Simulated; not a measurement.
Gd III, configuration [Kr] 4d10 4f7 5p6 5d1 6s2 (not the ground configuration).

Calculated with a radial shooting solver on a logarithmic mesh with Libxc functionals: scalar-relativistic Kohn-Sham, r2SCAN, spin-polarised, spherical densities, finite nucleus; open shells are filled with parallel spins first (spin-orbit coupling, left out, can overturn this in heavy ions); meta-GGA in the generalised Kohn-Sham scheme; Fermi nuclear charge, rms radius 5.1569 fm.

Energy parts (eV):
total: -306599.15
kinetic: 329190.50
electron-nucleus: -746281.13
Hartree: 117251.68
exchange-correlation: -6760.20

Orbitals (lengths in bohr, moments of r in powers of bohr; <r^-3> diverges for s and p1/2; r(max) is where P^2 peaks):
[
 {"orbital": "1s up", "occ.": "1", "eigenvalue (eV)": "-50198.89", "<r>": "0.02191", "<r^-3>": "-", "r(max)": "0.01392"},
 {"orbital": "1s down", "occ.": "1", "eigenvalue (eV)": "-50198.89", "<r>": "0.02191", "<r^-3>": "-", "r(max)": "0.01392"},
 {"orbital": "2s up", "occ.": "1", "eigenvalue (eV)": "-8332.604", "<r>": "0.09326", "<r^-3>": "-", "r(max)": "0.07897"},
 {"orbital": "2s down", "occ.": "1", "eigenvalue (eV)": "-8332.542", "<r>": "0.09325", "<r^-3>": "-", "r(max)": "0.07897"},
 {"orbital": "2p up", "occ.": "3", "eigenvalue (eV)": "-7414.961", "<r>": "0.08237", "<r^-3>": "11430", "r(max)": "0.06395"},
 {"orbital": "2p down", "occ.": "3", "eigenvalue (eV)": "-7414.901", "<r>": "0.08237", "<r^-3>": "11430", "r(max)": "0.06395"},
 {"orbital": "3s up", "occ.": "1", "eigenvalue (eV)": "-1877.276", "<r>": "0.2441", "<r^-3>": "-", "r(max)": "0.2240"},
 {"orbital": "3s down", "occ.": "1", "eigenvalue (eV)": "-1873.794", "<r>": "0.2438", "<r^-3>": "-", "r(max)": "0.2239"},
 {"orbital": "3p up", "occ.": "3", "eigenvalue (eV)": "-1591.487", "<r>": "0.2429", "<r^-3>": "2403", "r(max)": "0.2199"},
 {"orbital": "3p down", "occ.": "3", "eigenvalue (eV)": "-1587.995", "<r>": "0.2425", "<r^-3>": "2411", "r(max)": "0.2198"},
 {"orbital": "3d up", "occ.": "5", "eigenvalue (eV)": "-1213.842", "<r>": "0.2213", "<r^-3>": "322.7", "r(max)": "0.1803"},
 {"orbital": "3d down", "occ.": "5", "eigenvalue (eV)": "-1211.096", "<r>": "0.2209", "<r^-3>": "323.8", "r(max)": "0.1801"},
 {"orbital": "4s up", "occ.": "1", "eigenvalue (eV)": "-406.8785", "<r>": "0.5533", "<r^-3>": "-", "r(max)": "0.5160"},
 {"orbital": "4s down", "occ.": "1", "eigenvalue (eV)": "-398.5778", "<r>": "0.5534", "<r^-3>": "-", "r(max)": "0.5158"},
 {"orbital": "4p up", "occ.": "3", "eigenvalue (eV)": "-312.2452", "<r>": "0.5853", "<r^-3>": "531.7", "r(max)": "0.5385"},
 {"orbital": "4p down", "occ.": "3", "eigenvalue (eV)": "-303.9311", "<r>": "0.5854", "<r^-3>": "530.4", "r(max)": "0.5381"},
 {"orbital": "4d up", "occ.": "5", "eigenvalue (eV)": "-180.7442", "<r>": "0.6354", "<r^-3>": "60.14", "r(max)": "0.5596"},
 {"orbital": "4d down", "occ.": "5", "eigenvalue (eV)": "-172.3665", "<r>": "0.6367", "<r^-3>": "59.86", "r(max)": "0.5591"},
 {"orbital": "4f up", "occ.": "7", "eigenvalue (eV)": "-38.0268", "<r>": "0.8113", "<r^-3>": "8.520", "r(max)": "0.5659"},
 {"orbital": "4f down", "occ.": "0", "eigenvalue (eV)": "-30.1673", "<r>": "0.8471", "<r^-3>": "8.170", "r(max)": "0.5687"},
 {"orbital": "5s up", "occ.": "0", "eigenvalue (eV)": "-77.4852", "<r>": "1.295", "<r^-3>": "-", "r(max)": "1.179"},
 {"orbital": "5s down", "occ.": "0", "eigenvalue (eV)": "-72.8638", "<r>": "1.323", "<r^-3>": "-", "r(max)": "1.198"},
 {"orbital": "5p up", "occ.": "3", "eigenvalue (eV)": "-52.9628", "<r>": "1.476", "<r^-3>": "83.44", "r(max)": "1.318"},
 {"orbital": "5p down", "occ.": "3", "eigenvalue (eV)": "-49.3106", "<r>": "1.513", "<r^-3>": "76.55", "r(max)": "1.342"},
 {"orbital": "5d up", "occ.": "1", "eigenvalue (eV)": "-22.6185", "<r>": "2.025", "<r^-3>": "5.833", "r(max)": "1.689"},
 {"orbital": "5d down", "occ.": "0", "eigenvalue (eV)": "-20.3148", "<r>": "2.132", "<r^-3>": "5.093", "r(max)": "1.738"},
 {"orbital": "6s up", "occ.": "1", "eigenvalue (eV)": "-19.0808", "<r>": "3.059", "<r^-3>": "-", "r(max)": "2.817"},
 {"orbital": "6s down", "occ.": "1", "eigenvalue (eV)": "-18.0167", "<r>": "3.209", "<r^-3>": "-", "r(max)": "2.935"},
 {"orbital": "6p up", "occ.": "0", "eigenvalue (eV)": "-13.3114", "<r>": "3.554", "<r^-3>": "14.37", "r(max)": "3.297"},
 {"orbital": "6p down", "occ.": "0", "eigenvalue (eV)": "-12.7873", "<r>": "3.746", "<r^-3>": "12.10", "r(max)": "3.441"}
]

The highest occupied level is 6s down at -18.017 eV. The configuration is held as typed, so some empty levels lie below it. The density falls to 0.001 e/bohr^3 at r = 4.56 bohr.

Cost: the run behind this needed 0.22 s of wall time on one thread (processor not recorded).
